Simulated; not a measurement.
Results of a calculation; reference values are marked as such.
All-electron atom: Fl in [Rn] 5f14 6d10 7s2 7p(up 1.75, down 0.25) (fractional occupations, a model configuration). Level of theory: scalar-relativistic Kohn-Sham, LDA (Slater exchange, Perdew-Wang correlation), spin-polarised, spherical densities, point nucleus (a radial shooting solver on a logarithmic mesh with Libxc functionals).

Unscreened Slater integrals over Kohn-Sham orbitals (cm^-1). They are taken over the spin-up orbitals.

integral    value
F0(7p,7p)   56065
F2(7p,7p)   29736
F0(7p,7s)   66808
G1(7p,7s)   29605
F0(7p,6d)   70106
F2(7p,6d)   21963
G1(7p,6d)  9935.5
G3(7p,6d)  7698.2
F0(7s,7s)   91752
F0(7s,6d)  103770
G2(7s,6d)   35913
F0(6d,6d)  127870
F2(6d,6d)   67947
F4(6d,6d)   45635

Derived for the open shells (J is the average intra-shell exchange parameter used in DFT+U). 7p: J = F2/5 = 5947 cm^-1.

Time and hardware: the calculation behind this took 0.42 s (wall time) on one thread (processor not recorded).
